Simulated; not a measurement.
Input: A basis named .json is the Basis Set Exchange file of that set.

Input:
```yaml
crystal:
  periodic: [false, false, false]
  atoms:
    - {symbol: C, position_ang: [-2.41258030, -0.01888964, -0.05731211]}
    - {symbol: C, position_ang: [-0.93801091, 0.30083308, -0.04676144]}
    - {symbol: C, position_ang: [-0.05226916, -0.70089223, 0.05439762]}
    - {symbol: Cl, position_ang: [1.73554293, 0.08710432, 0.03538939]}
    - {symbol: H, position_ang: [-2.90761299, 0.31745366, -0.98009618]}
    - {symbol: H, position_ang: [-2.95041684, 0.45692304, 0.77578377]}
    - {symbol: H, position_ang: [-2.55399749, -1.09976569, 0.02509439]}
    - {symbol: H, position_ang: [-0.67504020, 1.35830825, -0.12434605]}
basis:
  gaussian:
    orbitals: cc-pV_Q+d_Z.json
hamiltonian:
  xc: pbe
total_charge: -1
magnetization: {spin_polarized: false}
correlation: {method: rpa, electrons: outside_noble_gas}
```

### Question
Which total energy does the run end on?

### Answer
-576.63689 Eh (RPA@PBE/cc-pV(Q+d)Z). The basis has 349 functions. The run takes about 30 core-seconds (a rough figure).
